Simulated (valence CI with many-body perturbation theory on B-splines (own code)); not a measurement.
E1 transitions of Th LXXVI

Method: valence CI with perturbative core correlation (CI+MBPT): five valence electrons over a frozen Dirac-Fock core [Ne], a basis of 9 s, 9 p, 8 d, 6 f, 3 g, 1 h functions for each j, with the one-electron correlation potential Σ1, the two-electron term Σ2, the three-electron term Σ3, Breit, model QED; selected CI, second order for the rest (own B-spline code, finite nucleus).

The last digits are not significant, and no measured levels were compared; by estimate large intervals hold to a few tenths of a per cent, small ones and those within an open d or f shell to about a per cent. Among the levels kept, up to 620 cm⁻¹ of a level comes from second order outside the variational space, and about a tenth of that is noise between levels of different J, which matters for small intervals.

Lines 101 to 150 of 245 in falling wavelength, among levels below 1804.9 eV, chosen from the strongest by gf and those to the six lowest levels. Wavelengths and rates use the calculated energies. Electric multipoles are in the length gauge, E1 and E2 with the static RPA response of the core. Weak lines are less certain than strong ones. Lines between different terms over intervals too small for the method are left out, as are lines whose strength nearly cancels. The highest levels of a list are the least certain.

Levels are named by their leading jj configuration (3d3/2^4 stands for four electrons in 3d with j = 3/2), which in mixed levels can hold well under half, so a name can repeat and another be missing. Letters in brackets count levels of one name in rising energy.

| λ vac (nm) | Upper | Lower | A (s⁻¹) | S (a.u.) |
| --- | --- | --- | --- | --- |
| 3.899 | (3s^2 3p1/2 3d3/2 3d5/2) J=9/2 | (3s^2 3p1/2 3p3/2 3d5/2) J=9/2 | 2.60e+10 | 7.60e-03 |
| 3.879 | (3s 3p1/2^2 3d3/2^2) J=5/2 | (3s 3p1/2^2 3p3/2 3d3/2) J=5/2 [a] | 1.52e+10 | 2.63e-03 |
| 3.875 | (3s^2 3p1/2 3d3/2^2) J=5/2 | (3s^2 3p1/2 3p3/2 3d3/2) J=5/2 [a] | 1.31e+10 | 2.26e-03 |
| 3.843 | (3s^2 3p1/2 3d3/2 3d5/2) J=5/2 [b] | (3s^2 3p1/2 3p3/2 3d5/2) J=3/2 [b] | 5.91e+09 | 9.94e-04 |
| 3.827 | (3s^2 3p1/2 3d3/2^2) J=3/2 | (3s^2 3p1/2 3p3/2 3d3/2) J=5/2 [b] | 1.82e+10 | 2.02e-03 |
| 3.766 | (3s^2 3p1/2 3p3/2 3d3/2) J=1/2 [b] | (3s^2 3p1/2 3p3/2^2) J=1/2 | 3.15e+09 | 1.66e-04 |
| 3.726 | (3s^2 3p1/2 3p3/2 3d3/2) J=5/2 [b] | (3s^2 3p1/2 3p3/2^2) J=5/2 | 5.44e+09 | 8.33e-04 |
| 3.723 | (3s^2 3p1/2 3p3/2 3d3/2) J=3/2 [b] | (3s^2 3p1/2 3p3/2^2) J=1/2 | 2.57e+09 | 2.62e-04 |
| 3.712 | (3s^2 3p1/2 3d3/2 3d5/2) J=5/2 [b] | (3s^2 3p1/2 3p3/2 3d5/2) J=7/2 [b] | 6.02e+09 | 9.13e-04 |
| 3.594 | (3s 3p1/2^2 3d3/2^2) J=1/2 | (3s 3p1/2^2 3p3/2 3d3/2) J=3/2 [a] | 2.79e+10 | 1.28e-03 |
| 3.573 | (3s^2 3p1/2 3p3/2 3d3/2) J=5/2 [b] | (3s^2 3p1/2 3p3/2^2) J=3/2 | 9.67e+08 | 1.31e-04 |
| 3.511 | (3s^2 3p1/2 3p3/2 3d3/2) J=3/2 [b] | (3s^2 3p1/2 3p3/2^2) J=5/2 | 7.45e+09 | 6.36e-04 |
| 3.410 | (3s^2 3p1/2 3p3/2 3d3/2) J=1/2 [b] | (3s^2 3p1/2 3p3/2^2) J=3/2 | 1.47e+10 | 5.77e-04 |
| 3.375 | (3s^2 3p1/2 3p3/2 3d3/2) J=3/2 [b] | (3s^2 3p1/2 3p3/2^2) J=3/2 | 7.59e+08 | 5.76e-05 |
| 3.358 | (3s^2 3p1/2 3d3/2 3d5/2) J=7/2 [b] | (3s^2 3p1/2 3p3/2 3d5/2) J=9/2 | 5.73e+09 | 8.57e-04 |
| 3.220 | (3s^2 3p1/2 3d3/2 3d5/2) J=7/2 [b] | (3s^2 3p1/2 3p3/2 3d5/2) J=7/2 [a] | 7.38e+09 | 9.74e-04 |
| 3.184 | (3s 3p1/2^2 3p3/2 3d5/2) J=5/2 [a] | (3s^2 3p1/2 3p3/2 3d3/2) J=3/2 [b] | 6.50e+09 | 6.22e-04 |
| 3.145 | (3s^2 3p1/2 3p3/2^2) J=3/2 | (3s^2 3p1/2^2 3d5/2) J=5/2 | 1.69e+07 | 1.04e-06 |
| 3.075 | (3s 3p1/2^2 3p3/2 3d5/2) J=3/2 [a] | (3s^2 3p1/2 3p3/2 3d3/2) J=3/2 [b] | 2.18e+10 | 1.25e-03 |
| 3.046 | (3s 3p1/2^2 3p3/2 3d5/2) J=3/2 [a] | (3s^2 3p1/2 3p3/2 3d3/2) J=1/2 [b] | 1.16e+10 | 6.47e-04 |
| 3.036 | (3s^2 3p1/2 3p3/2^2) J=5/2 | (3s^2 3p1/2^2 3d5/2) J=5/2 | 1.39e+08 | 1.15e-05 |
| 2.964 | (3s 3p1/2^2 3p3/2 3d5/2) J=7/2 [a] | (3s^2 3p1/2 3p3/2 3d3/2) J=5/2 [b] | 1.43e+10 | 1.47e-03 |
| 2.858 | (3s 3p1/2^2 3p3/2 3d5/2) J=5/2 [b] | (3s^2 3p1/2 3p3/2 3d3/2) J=3/2 [b] | 8.69e+09 | 6.01e-04 |
| 2.843 | (3s 3p1/2^2 3p3/2 3d5/2) J=1/2 | (3s^2 3p1/2 3p3/2 3d3/2) J=1/2 [b] | 4.78e+10 | 1.09e-03 |
| 2.833 | (3s 3p1/2^2 3p3/2 3d5/2) J=7/2 [b] | (3s^2 3p1/2 3p3/2 3d3/2) J=5/2 [b] | 2.35e+10 | 2.11e-03 |
| 2.768 | (3s^2 3p1/2 3d3/2 3d5/2) J=5/2 [a] | (3s^2 3p1/2 3p3/2 3d3/2) J=3/2 [b] | 1.50e+10 | 9.39e-04 |
| 2.730 | (3s 3p1/2^2 3p3/2 3d5/2) J=5/2 [b] | (3s^2 3p1/2 3p3/2 3d3/2) J=5/2 [b] | 1.29e+10 | 7.75e-04 |
| 2.625 | (3s 3p1/2^2 3p3/2 3d5/2) J=3/2 [a] | (3s^2 3p1/2 3p3/2 3d3/2) J=3/2 [a] | 2.23e+10 | 7.96e-04 |
| 2.605 | (3s^2 3p1/2 3p3/2 3d5/2) J=3/2 [a] | (3s^2 3p1/2 3p3/2^2) J=1/2 | 5.37e+09 | 1.87e-04 |
| 2.591 | (3s^2 3p1/2 3p3/2 3d5/2) J=7/2 [a] | (3s^2 3p1/2 3p3/2^2) J=5/2 | 2.71e+09 | 1.86e-04 |
| 2.535 | (3s 3p1/2^2 3p3/2 3d5/2) J=3/2 [a] | (3s 3p1/2^2 3p3/2^2) J=1/2 | 5.06e+10 | 1.63e-03 |
| 2.499 | (3s 3p1/2^2 3p3/2 3d5/2) J=3/2 [a] | (3s 3p1/2^2 3p3/2^2) J=3/2 | 2.17e+11 | 6.69e-03 |
| 2.499 | (3s^2 3p1/2 3p3/2 3d5/2) J=3/2 [a] | (3s^2 3p1/2 3p3/2^2) J=5/2 | 5.96e+10 | 1.84e-03 |
| 2.477 | (3s^2 3p1/2 3p3/2 3d5/2) J=5/2 [a] | (3s^2 3p1/2 3p3/2^2) J=5/2 | 3.18e+11 | 1.43e-02 |
| 2.466 | (3s^2 3p1/2 3d3/2 3d5/2) J=7/2 [a] | (3s^2 3p1/2 3p3/2 3d3/2) J=7/2 | 1.66e+11 | 9.84e-03 |
| 2.465 | (3s 3p1/2^2 3p3/2 3d5/2) J=5/2 [b] | (3s^2 3p1/2 3p3/2 3d3/2) J=3/2 [a] | 3.24e+10 | 1.44e-03 |
| 2.446 | (3s^2 3p1/2 3d3/2 3d5/2) J=5/2 [b] | (3s^2 3p1/2 3p3/2 3d3/2) J=3/2 [b] | 6.87e+11 | 2.97e-02 |
| 2.444 | (3s 3p1/2^2 3p3/2 3d5/2) J=3/2 [b] | (3s^2 3p1/2 3p3/2 3d3/2) J=3/2 [a] | 1.79e+10 | 5.15e-04 |
| 2.437 | (3s^2 3p1/2 3d3/2 3d5/2) J=5/2 [a] | (3s^2 3p1/2 3p3/2 3d3/2) J=7/2 | 4.01e+10 | 1.72e-03 |
| 2.436 | (3s 3p1/2^2 3p3/2 3d5/2) J=3/2 [b] | (3s^2 3p1/2 3p3/2 3d3/2) J=1/2 [a] | 2.61e+10 | 7.45e-04 |
| 2.432 | (3s 3p1/2^2 3p3/2 3d5/2) J=5/2 [b] | (3s^2 3p1/2 3p3/2 3d3/2) J=5/2 [a] | 4.82e+10 | 2.05e-03 |
| 2.429 | (3s^2 3p1/2 3p3/2 3d5/2) J=3/2 [a] | (3s^2 3p1/2 3p3/2^2) J=3/2 | 4.87e+11 | 1.38e-02 |
| 2.409 | (3s 3p1/2^2 3p3/2 3d5/2) J=5/2 [a] | (3s 3p1/2^2 3p3/2^2) J=5/2 | 5.20e+11 | 2.15e-02 |
| 2.409 | (3s^2 3p1/2 3p3/2 3d5/2) J=5/2 [a] | (3s^2 3p1/2 3p3/2^2) J=3/2 | 1.84e+11 | 7.61e-03 |
| 2.407 | (3s^2 3p1/2^2 3d5/2) J=5/2 | (3s^2 3p1/2^2 3p3/2) J=3/2 | 7.37e+11 | 3.04e-02 |
| 2.398 | (3s^2 3p1/2 3d3/2 3d5/2) J=5/2 [a] | (3s^2 3p1/2 3p3/2 3d3/2) J=3/2 [a] | 5.18e+11 | 2.11e-02 |
| 2.396 | (3s^2 3p1/2 3p3/2 3d5/2) J=3/2 [b] | (3s^2 3p1/2 3p3/2^2) J=1/2 | 7.47e+11 | 2.03e-02 |
| 2.394 | (3s^2 3p1/2 3d3/2 3d5/2) J=7/2 [a] | (3s^2 3p1/2 3p3/2 3d3/2) J=5/2 [a] | 6.23e+11 | 3.37e-02 |
| 2.393 | (3s 3p1/2^2 3p3/2 3d5/2) J=1/2 | (3s 3p1/2^2 3p3/2^2) J=1/2 | 7.66e+11 | 1.04e-02 |
| 2.389 | (3s^2 3p1/2 3d3/2 3d5/2) J=3/2 [b] | (3s^2 3p1/2 3p3/2 3d3/2) J=3/2 [b] | 1.85e+11 | 4.97e-03 |

The calculation behind this needed 3 min (wall time) on one thread of Arm Neoverse V1. The host was shared with other jobs.
